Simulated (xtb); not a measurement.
C4H7FOSi (SMILES F[C@H]1C=C[SiH2]OC1), singlet, from a rough starting geometry; GFN2-xTB (xtb).

Input for xtb:
```
$ xtb mol.xyz --gfn 2 --opt vtight --json

# file mol.xyz
14

F     -1.63362583    -0.05508573     1.60282213
C     -1.37356182     0.03263172     0.33457237
C     -0.53845504     1.22886379     0.10103118
C      0.78003287     1.27107376    -0.22422996
Si     1.80172639    -0.22917739    -0.13831729
O      0.65519097    -1.48259376     0.34837252
C     -0.69108749    -1.26114090    -0.12303165
H     -2.34047370     0.10749582    -0.17076397
H     -1.04822644     2.21955923     0.03524206
H      1.26168814     2.27211776    -0.32166011
H      2.30811268    -0.59386099    -1.43461629
H      2.78121040    -0.19026329     0.85325408
H     -1.26210612    -2.07564631     0.29044182
H     -0.67385351    -1.40520287    -1.17062305
```

It wrote (shortened):

```
   ID    Z sym.   atoms
    1    9 F      1
    2    6 C      2-4, 7
    3   14 Si     5
    4    8 O      6
    5    1 H      8-14

           -------------------------------------------------
          |                Calculation Setup                |
           -------------------------------------------------

           -------------------------------------------------
          |                 G F N 2 - x T B                 |
           -------------------------------------------------

          ...................................................
          :                      SETUP                      :
          :.................................................:
          :  # basis functions                  41          :
          :  # atomic orbitals                  40          :
          :  # shells                           22          :
          :  # electrons                        40          :
          :  max. iterations                   250          :
          :  Hamiltonian                  GFN2-xTB          :
          :  restarted?                      false          :
          :  GBSA solvation                  false          :
          :  PC potential                    false          :
          :  electronic temp.          300.0000000     K    :
          :  accuracy                    1.0000000          :
          :  -> integral cutoff          0.2500000E+02      :
          :  -> integral neglect         0.1000000E-07      :
          :  -> SCF convergence          0.1000000E-05 Eh   :
          :  -> wf. convergence          0.1000000E-03 e    :
          :  Broyden damping             0.4000000          :
          :  net charge                          0          :
          :  unpaired electrons                  0          :
          ...................................................

 iter      E             dE          RMSdq      gap      omega  full diag
   1    -22.7861541 -0.227862E+02  0.681E+00    4.25       0.0  T
   2    -22.8751827 -0.890286E-01  0.346E+00    3.87       1.0  T
   3    -22.8709811  0.420157E-02  0.225E+00    3.86       1.0  T
   4    -22.8769814 -0.600026E-02  0.103E+00    3.82       1.0  T
   5    -22.8801261 -0.314475E-02  0.529E-01    3.90       1.0  T
   6    -22.8815734 -0.144725E-02  0.262E-01    3.87       1.0  T
   7    -22.8817910 -0.217615E-03  0.624E-02    3.87       1.0  T
   8    -22.8817919 -0.916795E-06  0.308E-02    3.87       1.0  T
   9    -22.8817932 -0.133150E-05  0.602E-03    3.87       4.4  T
  10    -22.8817933 -0.644731E-07  0.241E-03    3.87      11.1  T
  11    -22.8817933 -0.372223E-08  0.771E-04    3.87      34.7  T
  12    -22.8817933 -0.100536E-08  0.309E-04    3.87      86.5  T

   *** convergence criteria satisfied after 12 iterations ***

         :::::::::::::::::::::::::::::::::::::::::::::::::::::
         ::                     SUMMARY                     ::
         :::::::::::::::::::::::::::::::::::::::::::::::::::::
         :: total energy             -22.650897517932 Eh    ::
         :: gradient norm              0.157565998950 Eh/a0 ::
         :: HOMO-LUMO gap              3.869007967797 eV    ::
         ::.................................................::
         :: SCC energy               -22.881773355139 Eh    ::
         :: -> isotropic ES            0.051137899412 Eh    ::
         :: -> anisotropic ES          0.002925696689 Eh    ::
         :: -> anisotropic XC         -0.002524931360 Eh    ::
         :: -> dispersion             -0.010047008672 Eh    ::
         :: repulsion energy           0.230875837207 Eh    ::
         :: add. restraining           0.000000000000 Eh    ::
         :: total charge              -0.000000000000 e     ::
         :::::::::::::::::::::::::::::::::::::::::::::::::::::

      -----------------------------------------------------------
     |                   =====================                   |
[...]
 * total energy  :   -22.6785168 Eh     change       -0.6674577E-04 Eh
 * total energy  :   -22.6785802 Eh     change       -0.6335904E-04 Eh
 * total energy  :   -22.6786328 Eh     change       -0.5260628E-04 Eh
 * total energy  :   -22.6787540 Eh     change       -0.1212295E-03 Eh
 * total energy  :   -22.6788190 Eh     change       -0.6501059E-04 Eh
 * total energy  :   -22.6788978 Eh     change       -0.7883529E-04 Eh
 * total energy  :   -22.6789275 Eh     change       -0.2964790E-04 Eh
 * total energy  :   -22.6789370 Eh     change       -0.9525279E-05 Eh
 * total energy  :   -22.6789395 Eh     change       -0.2506447E-05 Eh
 * total energy  :   -22.6789400 Eh     change       -0.5055501E-06 Eh
 * total energy  :   -22.6789404 Eh     change       -0.3878825E-06 Eh
 * total energy  :   -22.6789404 Eh     change       -0.1551428E-07 Eh
   *** GEOMETRY OPTIMIZATION CONVERGED AFTER 33 ITERATIONS ***
         :: total energy             -22.678940427752 Eh    ::
[...]
        27                          0.0304643               0.8290
        28                          0.0790644               2.1515
        29                          0.0938447               2.5536
        30                          0.1146678               3.1203
        31                          0.1453158               3.9542
       ...                                ...                  ...
        40                          0.7612849              20.7156
      -------------------------------------------------------------
                  HL-Gap            0.1533099 Eh            4.1718 eV
             Fermi-level           -0.3207852 Eh           -8.7290 eV

     #   Z          covCN         q      C6AA      α(0)
     1   9 F        0.785    -0.259    11.864     4.069
     2   6 C        3.669     0.126    18.753     6.208
     3   6 C        2.936    -0.046    29.135     8.852
     4   6 C        2.791    -0.130    31.307     9.165
     5  14 Si       3.626     0.526    97.118    18.909
     6   8 O        1.621    -0.359    20.093     6.050
     7   6 C        3.762     0.082    19.251     6.254
     8   1 H        0.924     0.041     2.436     2.441
     9   1 H        0.925     0.033     2.539     2.492
    10   1 H        0.926     0.035     2.511     2.478
    11   1 H        0.920    -0.080     4.923     3.470
    12   1 H        0.919    -0.058     4.296     3.242
    13   1 H        0.924     0.052     2.299     2.371
    14   1 H        0.924     0.036     2.502     2.474

 Mol. C6AA /au·bohr⁶  :       2417.355753
 Mol. C8AA /au·bohr⁸  :      69228.687255
 Mol. α(0) /au        :         78.475162

Wiberg/Mayer (AO) data.
largest (>0.10) Wiberg bond orders for each atom

 ---------------------------------------------------------------------------
     #   Z sym  total        # sym  WBO       # sym  WBO       # sym  WBO
 ---------------------------------------------------------------------------
     1   9 F    1.001 --     2 C    0.913
     2   6 C    3.903 --     3 C    1.009     7 C    0.980     8 H    0.965
                             1 F    0.913
     3   6 C    3.986 --     4 C    1.963     2 C    1.009     9 H    0.964
     4   6 C    3.961 --     3 C    1.963    10 H    0.978     5 Si   0.878
     5  14 Si   3.802 --     6 O    1.118    12 H    0.883    11 H    0.880
                             4 C    0.878
     6   8 O    2.270 --     5 Si   1.118     7 C    1.010
     7   6 C    3.957 --     6 O    1.010     2 C    0.980    14 H    0.967
                            13 H    0.963
     8   1 H    0.998 --     2 C    0.965
     9   1 H    0.999 --     3 C    0.964
    10   1 H    0.999 --     4 C    0.978
    11   1 H    0.994 --     5 Si   0.880
    12   1 H    0.997 --     5 Si   0.883
    13   1 H    0.997 --     7 C    0.963
    14   1 H    0.999 --     7 C    0.967
 ---------------------------------------------------------------------------

Topologies differ in total number of bonds
Writing topology from bond orders to xtbtopo.mol

molecular dipole:
                 x           y           z       tot (Debye)
 q only:        0.132       0.227      -0.539
   full:       -0.404       0.294      -0.634       2.052
molecular quadrupole (traceless):
                xx          xy          yy          xz          yz          zz
 q only:        5.553       1.892      -0.832       2.494      -0.694      -4.721
  q+dip:        3.925       1.658       0.954       2.037      -1.619      -4.878
   full:        4.893       1.978       0.755       2.356      -1.330      -5.647

optimized geometry written to: xtbopt.xyz

           -------------------------------------------------
          | TOTAL ENERGY              -22.678940427752 Eh   |
          | GRADIENT NORM               0.000045034760 Eh/α |
          | HOMO-LUMO GAP               4.171774957808 eV   |
           -------------------------------------------------

normal termination of xtb
```
